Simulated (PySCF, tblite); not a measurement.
Isomers of [C6H11F3P]+ (charge +1). Computed values, GFN2-xTB/tblite, gas phase, harmonic and unscaled. Against measured fundamentals such values can be off by several per cent, at times by over 20. Modes of hydrogen on phosphorus can be 10 to 20 % off. One conformer each.

Electronic energies: PBE0/pcSseg-1 single points on the GFN2-xTB geometries (PySCF, gas phase).

```tsv
SMILES	electronic energy, lowest = 0 (kcal/mol)
C[P@@H+]1CCC[C@@H]1C(F)(F)F	0.0
CC(C)[P@@H+]1C[C@H]1C(F)(F)F	38.0
C[P@H+](CC(F)(F)F)C1CC1	22.7
CC[P@@H+]1CC[C@@H]1C(F)(F)F	20.8
```

Problem. How do GFN2-xTB zero-point energies change the relative energies?

Solution. 
```
                      SMILES  ZPE (kcal/mol)  of it from modes above 1550 cm⁻¹  electronic (kcal/mol)  with ZPE, lowest = 0 (kcal/mol)  lowest mode (cm⁻¹)  rings
 C[P@@H+]1CCC[C@@H]1C(F)(F)F           100.5                              46.1                    0.0                              0.0                  34      1
 CC[P@@H+]1CC[C@@H]1C(F)(F)F           100.1                              46.3                   20.8                             20.4                  49      1
     C[P@H+](CC(F)(F)F)C1CC1            98.8                              46.7                   22.7                             21.0                  43      1
CC(C)[P@@H+]1C[C@H]1C(F)(F)F            99.0                              46.7                   38.0                             36.5                  28      1
```

The zero-point energies span 1.7 kcal/mol, from `C[P@H+](CC(F)(F)F)C1CC1` to `C[P@@H+]1CCC[C@@H]1C(F)(F)F`. The order is unchanged.

Problem. And how do the electronic energies of GFN2-xTB itself compare?

Solution. `C[P@@H+]1CCC[C@@H]1C(F)(F)F` 0.0; `CC[P@@H+]1CC[C@@H]1C(F)(F)F` 20.8; `C[P@H+](CC(F)(F)F)C1CC1` 22.6; `CC(C)[P@@H+]1C[C@H]1C(F)(F)F` 41.1 kcal/mol, lowest = 0. Against the energies above, taken from the same isomer `C[P@@H+]1CCC[C@@H]1C(F)(F)F`, the largest difference is 3.1 kcal/mol.

Problem. What do entropy and thermal enthalpy add at 298.15 K and 1 bar (rigid rotor, harmonic oscillator, one conformer each)?

Solution. 
| SMILES | point group | symmetry number | S (cal/(mol K)) | H − H(0) (kcal/mol) | ZPE + H − H(0) − TS (kcal/mol) |
| --- | --- | --- | --- | --- | --- |
| C[P@@H+]1CCC[C@@H]1C(F)(F)F | C1 | 1 | 103.2 | 7.48 | 77.2 |
| CC[P@@H+]1CC[C@@H]1C(F)(F)F | C1 | 1 | 105.3 | 7.77 | 76.4 |
| C[P@H+](CC(F)(F)F)C1CC1 | C1 | 1 | 109.5 | 8.11 | 74.3 |
| CC(C)[P@@H+]1C[C@H]1C(F)(F)F | C1 | 1 | 111.1 | 8.26 | 74.1 |

Wall times with 21 atoms in the input, where recorded: PBE0/pcSseg-1 NMR shielding in PySCF (4 runs), 42 s to 2.4 min each. They ran on one thread of Arm Neoverse N1 or Intel Xeon 6975P-C (where recorded). Some hosts were shared, so the times are rough.
